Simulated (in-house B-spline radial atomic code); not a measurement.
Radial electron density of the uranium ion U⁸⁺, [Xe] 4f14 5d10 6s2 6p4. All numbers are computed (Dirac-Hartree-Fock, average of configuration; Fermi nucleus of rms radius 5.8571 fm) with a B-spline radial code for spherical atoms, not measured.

Columns: r (bohr), 4πr²n(r) (electrons per bohr), bar.

```
 0.00027    3.546 #
0.000335     4.91 #
0.000416    6.757 ##
0.000516    9.219 ##
0.000641    12.52 ###
0.000796    16.86 ####
0.000988    22.51 ######
 0.00123    29.87 #######
 0.00152    38.84 ##########
 0.00189    50.18 ############
 0.00235    63.75 ################
 0.00292    79.25 ####################
 0.00362    95.88 ########################
 0.00449    112.6 ############################
 0.00558    127.5 ################################
 0.00693    138.2 ##################################
  0.0086    142.6 ###################################
  0.0107      140 ###################################
  0.0133    132.6 #################################
  0.0165    125.8 ###############################
  0.0204    126.7 ################################
  0.0254      140 ###################################
  0.0315    161.2 ########################################
  0.0391    176.9 ############################################
  0.0485    173.7 ###########################################
  0.0603    154.6 ######################################
  0.0748    143.5 ####################################
  0.0929    156.7 #######################################
   0.115    172.8 ###########################################
   0.143    156.1 #######################################
   0.178    117.3 #############################
   0.221      107 ###########################
   0.274    123.1 ###############################
    0.34      114 ############################
   0.422    74.33 ##################
   0.524    46.17 ###########
   0.651    38.71 ##########
   0.808    30.79 ########
       1    19.17 #####
    1.25    11.18 ###
    1.55    6.885 ##
    1.92    3.252 #
    2.38   0.9117 
    2.96   0.1259 
    3.67 0.007804 
    4.56 0.000169 
    5.66 1.061e-06
```

On this grid the curve has 4 maxima, near 0.0086, 0.0391, 0.115, 0.274 bohr.

The 6p1/2 radial function P(r) = rR(r), positive near the nucleus, with its small component Q(r) (sign convention: Q ≈ (P' + κP/r)/2c):

```tsv
r (bohr)	P	Q
0.000217	0.002872	0.008123
0.000335	0.004416	0.01125
0.000516	0.006557	0.01539
0.000796	0.009691	0.02088
0.00123	0.01447	0.028
0.00189	0.02185	0.03676
0.00292	0.03385	0.04711
0.00449	0.05295	0.05772
0.00693	0.08307	0.06605
0.0107	0.1262	0.06699
0.0165	0.1748	0.05385
0.0254	0.197	0.02289
0.0391	0.1277	-0.01725
0.0603	-0.07859	-0.03865
0.0929	-0.2701	-0.01572
0.143	-0.08414	0.02285
0.221	0.3557	0.01493
0.34	0.1008	-0.0167
0.524	-0.5596	-0.007624
0.808	-0.01715	0.01189
1.25	0.9558	0.005547
1.92	0.6956	-0.001736
2.96	0.123	-0.0007379
4.56	0.003496	-2.786e-05
```

A run of the calculation behind this needed 1.7 s of wall time on one thread (processor not recorded).
